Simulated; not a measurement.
Results of a calculation; reference values are marked as such.
All-electron atom: Ge III in [Ne] 3s2 3p4 3d10 4s2 5s2 (not the ground configuration).

Level of theory: scalar-relativistic Kohn-Sham, r2SCAN, spin-polarised, spherical densities, finite nucleus; open shells are filled with parallel spins first; meta-GGA in the generalised Kohn-Sham scheme; Fermi nuclear charge, rms radius 4.0742 fm (a radial shooting solver on a logarithmic mesh with Libxc functionals).

Energy parts (eV):
part                       energy
total                  -56812.070
kinetic                 57846.973
electron-nucleus      -135403.955
Hartree                 22846.322
exchange-correlation    -2101.410

Orbitals (lengths in bohr, moments of r in powers of bohr; r(90%) holds 90 % of the orbital's charge):
orbital  occ.  eigenvalue (eV)  r(90%)
1s up       1        -11063.48  0.0840
1s down     1        -11061.33  0.0840
2s up       1        -1447.518   0.324
2s down     1        -1446.908   0.324
2p up       3        -1272.109   0.300
2p down     3        -1270.271   0.300
3s up       1        -232.3372   0.909
3s down     1        -227.0735   0.914
3p up       3        -177.1493   0.957
3p down     1        -172.0962   0.965
3d up       5         -86.3258    1.09
3d down     5         -82.3888    1.11
4s up       1         -44.2006    2.44
4s down     1         -43.8608    2.46
4p up       0         -31.6218    2.85
4p down     0         -31.3750    2.87
4d up       0         -15.2597    4.28
4d down     0         -15.1335    4.31
5s up       1         -14.8629    5.43
5s down     1         -14.7619    5.47
4f down     0          -5.7423    6.55
4f up       0          -5.7239    6.53

The highest occupied level is 5s down at -14.762 eV. The configuration is held as typed, so some empty levels lie below it. The spin density at the nucleus is 2.048 e/bohr^3 (1s -3.593, 2s 2.280, 3s 2.503, 4s 0.652, 5s 0.205). The density falls to 0.001 e/bohr^3 at r = 5.15 bohr. Spin moment in Bohr magnetons: 2. The electron density at the nucleus is 3.213e+04 e/bohr^3 (large components only). Summed over all electrons, <r^2> = 48.37 bohr^2, which gives a Langevin (diamagnetic) susceptibility term of -38.3 x 10^-6 cm^3/mol.

The run behind this took 0.31 s on one thread of Arm Neoverse N1. The host was shared with other jobs.
